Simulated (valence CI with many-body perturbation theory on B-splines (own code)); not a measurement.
## Energy levels of Ds77+

Calculated by relativistic CI+MBPT: five valence electrons over a frozen Dirac-Fock core [Ar] 3d10, radial functions for each j: 9 s, 9 p, 8 d, 6 f, 3 g, 1 h, with the one-electron correlation potential Σ1 (screened to all orders), the two-electron term Σ2, the three-electron term Σ3, Breit, model QED; selected single and double excitations, second order for the rest, scaled by the run's own slope (own B-spline code, finite nucleus).

No measured spectrum was set against this ion. As an estimate, large intervals hold to a few tenths of a per cent, small ones and those within an open d or f shell to about a per cent. Among the levels kept, up to 720 cm⁻¹ of a level comes from second order outside the variational space, and about a tenth of that is noise between levels of different J, which matters for small intervals.

Levels 1 to 33 of 33, with energies above the lowest level, (4s^2 4p1/2^2 4p3/2) J=3/2. "Leading %" is the weight of the configuration and term that name the level; weights of strongly mixed levels are sums over their largest components and can fall short, so below about 35 % the name and the second component can differ from the true leading terms, or belong to a minority configuration. In the jj column 3d3/2^4 stands for four electrons in 3d with j = 3/2. Lifetimes count E1, E2, E3, M1 and M2 decay at the calculated energies, and are blank where another channel may lead or the interval is too uncertain; long ones can be off by a factor of two.

```csv
No.,Configuration,Term,J,E (eV),Leading %,Second component,Lifetime,Leading jj
1,4s2 4p3,2P°,3/2,0.0,49,28 % 4s2 4p3 2D°,,4s^2 4p1/2^2 4p3/2 (100 %)
2,4s2 4p2 4d,2D,3/2,290.7,43,32 % 4s2 4p2 4d 4F,13.4 ps,4s^2 4p1/2^2 4d3/2 (100 %)
3,4s2 4p2 4d,2D,5/2,459.9,37,18 % 4s2 4p2 4d 4D,518 fs,4s^2 4p1/2^2 4d5/2 (100 %)
4,4s2 4p2 4f,2F°,5/2,769.7,42,29 % 4s2 4p2 4f 4G°,667 fs,4s^2 4p1/2^2 4f5/2 (99 %)
5,4s2 4p2 4f,2F°,7/2,824.3,38,17 % 4s2 4p2 4f 4F°,1.42 ps,4s^2 4p1/2^2 4f7/2 (100 %)
6,4s2 4p3,4S°,3/2,841.4,55,44 % 4s2 4p3 2D°,191 ps,4s^2 4p1/2 4p3/2^2 (100 %)
7,4s2 4p3,2D°,5/2,850.3,99,,39.0 ps,4s^2 4p1/2 4p3/2^2 (99 %)
8,4s2 4p3,2P°,1/2,862.3,100,,277 ps,4s^2 4p1/2 4p3/2^2 (100 %)
9,4s 4p4,4P,5/2,1048.8,66,31 % 4s 4p4 2D,227 fs,4s 4p1/2^2 4p3/2^2 (97 %)
10,4s 4p4,2S,1/2,1075.6,62,23 % 4s 4p4 4P,90.3 fs,4s 4p1/2^2 4p3/2^2 (94 %)
11,4s 4p4,2P,3/2,1077.1,48,31 % 4s 4p4 2D,49.0 fs,4s 4p1/2^2 4p3/2^2 (90 %)
12,4s2 4p2 4d,4F,5/2,1129.6,46,44 % 4s2 4p2 4d 2F,17.6 ps,4s^2 4p1/2 4p3/2 4d3/2 (99 %)
13,4s2 4p2 4d,4F,3/2,1131.5,40,26 % 4s2 4p2 4d 4D,522 fs,4s^2 4p1/2 4p3/2 4d3/2 (98 %)
14,4s2 4p2 4d,4D,1/2,1131.6,80,13 % 4s2 4p2 4d 2P,18.2 ps,4s^2 4p1/2 4p3/2 4d3/2 (99 %)
15,4s2 4p2 4d,2G,7/2,1139.1,57,25 % 4s2 4p2 4d 2F,60.1 ps,4s^2 4p1/2 4p3/2 4d3/2 (99 %)
16,4s2 4p2 4d,2D,5/2,1165.4,38,24 % 4s2 4p2 4d 2F,26.6 fs,4s^2 4p1/2 4p3/2 4d3/2 (98 %)
17,4s2 4p2 4d,2D,3/2,1169.9,36,26 % 4s2 4p2 4d 2P,17.8 fs,4s^2 4p1/2 4p3/2 4d3/2 (91 %)
18,4s2 4p2 4d,2P,1/2,1171.1,39,32 % 4s2 4p2 4d 4P,22.8 fs,4s^2 4p1/2 4p3/2 4d3/2 (95 %)
19,4s2 4p2 4d,4D,7/2,1284.9,49,36 % 4s2 4p2 4d 4F,141 ps,4s^2 4p1/2 4p3/2 4d5/2 (100 %)
20,4s2 4p2 4d,2G,9/2,1294.9,65,34 % 4s2 4p2 4d 4F,698 ps,4s^2 4p1/2 4p3/2 4d5/2 (100 %)
21,4s2 4p2 4d,2P,3/2,1297.7,48,23 % 4s2 4p2 4d 4P,690 fs,4s^2 4p1/2 4p3/2 4d5/2 (99 %)
22,4s2 4p2 4d,2F,5/2,1301.1,39,26 % 4s2 4p2 4d 2D,727 fs,4s^2 4p1/2 4p3/2 4d5/2 (99 %)
23,4s2 4p2 4d,4P,5/2,1316.2,42,36 % 4s2 4p2 4d 2D,248 fs,4s^2 4p1/2 4p3/2 4d5/2 (98 %)
24,4s2 4p2 4d,2F,7/2,1319.7,68,18 % 4s2 4p2 4d 4F,294 fs,4s^2 4p1/2 4p3/2 4d5/2 (99 %)
25,4s2 4p2 4d,2D,3/2,1324.3,60,23 % 4s2 4p2 4d 2P,437 fs,4s^2 4p1/2 4p3/2 4d5/2 (99 %)
26,4s2 4p2 4d,2P,1/2,1326.1,55,38 % 4s2 4p2 4d 2S,363 fs,4s^2 4p1/2 4p3/2 4d5/2 (99 %)
27,4s 4p3 4d,4D°,5/2,1336.2,29,16 % 4s 4p3 4d 6D°,4.27 ps,4s 4p1/2^2 4p3/2 4d3/2 (98 %)
28,4s 4p3 4d,4D°,3/2,1337.0,30,19 % 4s 4p3 4d 6D°,1.03 ps,4s 4p1/2^2 4p3/2 4d3/2 (98 %)
29,4s 4p3 4d,4P°,1/2,1337.8,48,24 % 4s 4p3 4d 6D°,6.35 ps,4s 4p1/2^2 4p3/2 4d3/2 (99 %)
30,4s 4p3 4d,2F°,7/2,1346.0,27,22 % 4s 4p3 4d 4F°,4.39 ps,4s 4p1/2^2 4p3/2 4d3/2 (98 %)
31,4s 4p3 4d,2D°,3/2,1361.9,35,14 % 4s 4p3 4d 4D°,89.0 fs,4s 4p1/2^2 4p3/2 4d3/2 (93 %)
32,4s 4p3 4d,2F°,5/2,1369.2,36,20 % 4s 4p3 4d 4G°,45.3 fs,4s 4p1/2^2 4p3/2 4d3/2 (96 %)
33,4s 4p3 4d,4D°,1/2,1370.8,44,30 % 4s 4p3 4d 2P°,55.4 fs,4s 4p1/2^2 4p3/2 4d3/2 (95 %)
```

The ionisation energy to 4s2 4p2 3P_0 of the next ion comes out as 6281.8 eV (NIST: 6280 ± 120 eV (theoretical)). All 33 levels together are meant to be complete up to 1416.3 eV.

Run time: the run behind this took 60 s (wall time) on one thread of Arm Neoverse V2. The host was shared with other jobs.
